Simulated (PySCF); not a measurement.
B(H)3(OMe2) (C2H9BO), SMILES B.COC (of its parts, which are bonded in the computed structure), neutral, multiplicity 1.

Coordinates come from a r2SCAN-D4/def2-SVP optimisation. The structure was generated by enumeration; whether it is a known compound was not checked.

Two levels are set side by side: PBE/def2-TZVP (PySCF) and HF/def2-TZVP (PySCF). Same geometry, gas phase. Differences are taken from unrounded values.

```tsv
quantity	PBE
orbital gap (eV)	6.20
highest occupied level (eV)	-6.44
lowest empty level (eV)	-0.25
dipole moment (D)	4.66
mean polarisability (bohr³)	50.7
```

Q: These are the PBE values. What does HF give? (An estimate is asked for; the answer gives what the named calculation found.)

A: 
| quantity | HF | PBE minus HF |
|---|---|---|
| orbital gap (eV) | 14.64 | -8.45 |
| highest occupied level (eV) | -11.30 | 4.85 |
| lowest empty level (eV) | 3.35 | -3.59 |
| dipole moment (D) | 4.87 | -0.21 |
| mean polarisability (bohr³) | 45.5 | 5.2 |

PBE's occupied levels lie high since its potential decays too fast outside the molecule; exact exchange lowers them and widens the gap. Loosely held outer electrons make PBE densities more polarisable. Differences between two approximate levels are no errors against the true value.

Rough cost on one machine, each run with all the roots and properties that it gave: HF against PBE about 1/4.
